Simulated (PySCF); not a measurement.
PySCF input:

```python
from pyscf import gto, scf, dft

mol = gto.M(
    atom='''
    Sr   -0.00000000   -0.00000000   -0.40177766
    F     0.00000000    0.00000000    1.69639455
    ''',
    basis='def2-tzvpd',
    ecp='def2-tzvp',
    charge=0,
    spin=1,
    symmetry='C2v',
    verbose=4,
)

mf = dft.UKS(mol, xc='tpss').density_fit(auxbasis='def2-universal-jkfit')
mf.grids.level = 3
mf.conv_tol = 1e-9
mf.max_cycle = 100
mf.max_memory = 1500
mf.kernel()
if not mf.converged:
    mf = mf.newton()
    mf.kernel(mf.make_rdm1())
mf.analyze()
```

Problem. What final total energy does it print?

Solution. -130.66031 Eh (TPSS/def2-TZVPD).
